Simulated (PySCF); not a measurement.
Radial density of Sg⁹¹⁺ (seaborgium, charge +91)

UHF, [Ne] 3s2 3p3, high-spin 4S determinant. All numbers are calculated (PySCF 2.14, the non-relativistic Hamiltonian (point nucleus), in an even-tempered Gaussian basis (16 s from 38 bohr⁻², ratio 2.5; 10 p from 49 bohr⁻², ratio 2.5; 4 d from 180 bohr⁻², ratio 2.7; 4 f from 280 bohr⁻², ratio 2.7)).

| r (bohr) | 4πr²ρ (e/bohr) | 4πr²(ρα − ρβ) |
| --- | --- | --- |
| 0.000215 | 0.4802 | 0.0000 |
| 0.000362 | 1.317 | 0.0000 |
| 0.000609 | 3.536 | 0.0001 |
| 0.00103 | 9.159 | 0.0006 |
| 0.00172 | 22.34 | 0.0039 |
| 0.00290 | 49.29 | 0.0254 |
| 0.00488 | 91.94 | 0.1588 |
| 0.00821 | 130.9 | 0.8775 |
| 0.0138 | 130.1 | 3.7427 |
| 0.0232 | 125.9 | 9.8122 |
| 0.0390 | 168.2 | 8.4211 |
| 0.0657 | 95.02 | 0.8867 |
| 0.110 | 54.23 | 28.5226 |
| 0.186 | 18.85 | 10.2603 |
| 0.313 | 0.2588 | 0.1109 |

A non-relativistic calculation at this Z misses sizeable relativistic shifts. Spin-orbit coupling, which splits the p, d and f shells strongly at this Z, is absent. Spin-orbit coupling is strong in this species (close to jj coupling), so the high-spin LS determinant is a model state, not a physical level.
